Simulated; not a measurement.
**Relative stability**

The two ends of one reaction step of CH10OSi2, singlet (PBE0-D4/def2-TZVP).

A:

| atom | x (Å) | y (Å) | z (Å) |
| --- | --- | --- | --- |
| Si1 | -0.6918 | -1.1689 | 1.2557 |
| H2 | 0.6210 | -1.5362 | 1.8411 |
| H3 | -0.8513 | -1.7541 | -0.0989 |
| H4 | -1.7616 | -1.7412 | 2.1244 |
| Si5 | -1.0087 | 1.1488 | 1.2398 |
| H6 | 1.8907 | 0.5544 | -0.3882 |
| O7 | 1.5720 | -0.2898 | -0.7159 |
| C8 | 0.9970 | -0.0876 | -1.9881 |
| H9 | 0.0948 | 1.8783 | 0.5545 |
| H10 | -2.2785 | 1.4954 | 0.5437 |
| H11 | -1.0910 | 1.6656 | 2.6335 |
| H12 | 0.6202 | -1.0530 | -2.3258 |
| H13 | 1.7306 | 0.2716 | -2.7189 |
| H14 | 0.1565 | 0.6169 | -1.9566 |

B:

| atom | x (Å) | y (Å) | z (Å) |
| --- | --- | --- | --- |
| Si1 | -0.9420 | -1.0241 | 0.0497 |
| H2 | 2.7076 | 0.3688 | 1.6092 |
| H3 | -1.9357 | -1.2599 | -1.0409 |
| H4 | -1.0238 | -2.1335 | 1.0321 |
| Si5 | -1.4405 | 1.0297 | 1.0775 |
| H6 | 2.3011 | -0.1038 | 1.1971 |
| O7 | 0.5893 | -1.0738 | -0.5603 |
| C8 | 1.0147 | -0.2302 | -1.6053 |
| H9 | -1.2983 | 2.1572 | 0.1147 |
| H10 | -2.8509 | 1.0037 | 1.5553 |
| H11 | -0.5470 | 1.2888 | 2.2381 |
| H12 | 0.3770 | -0.3346 | -2.4911 |
| H13 | 2.0335 | -0.5107 | -1.8769 |
| H14 | 1.0152 | 0.8224 | -1.2991 |

Computed with an electronic-structure code (basis: def2-TZVPP); correlated methods freeze the cores. B3LYP uses VWN-RPA correlation.

Task: Which structure is lower at CCSD(T), and by how much? (To be estimated.)

Result: Computed: B, by 11.52 kcal/mol (electronic energy, against the other). By their contacts, A is a complex of Si₂H₆ ([SiH3][SiH3]) + CH₄O ([CH3][OH]) and B is a complex of CH₈OSi₂ ([CH3][O][SiH2][SiH3]) + H₂.

All methods give the same order:

```tsv
method	E(B) − E(A) (kcal/mol)
SPW92	-9.39
PBE-D4	-10.45
BLYP-D4	-12.76
r2SCAN-D4	-12.14
B97M-V	-11.23
PBE0-D4	-10.23
B3LYP-D4	-12.30
r2SCAN0-D4	-11.58
BHLYP-D4	-12.21
CAM-B3LYP-D4	-12.12
wB97X-V	-11.35
wB97M-V	-11.38
B2PLYP	-12.46
PBE-QIDH	-11.33
RPA on PBE	-11.47
HF	-11.91
MP2	-13.23
CCSD	-11.18
CCSD(T)	-11.52
```

No T1 diagnostic of these runs exceeds 0.012.

Labels in which every atom is bracketed show which atoms are joined, not bond orders.

For scale, one of the runs: CCSD(T)/def2-TZVPP, 286 basis functions, launched by `dft run in.yaml --threads 8 --pin off --events-out ev --progress --plain --max-ram 19148MiB`. The run took 120 s on 8 CPU threads of an Arm Neoverse V1 (shared host), with 8.2 GiB of host memory at its peak.
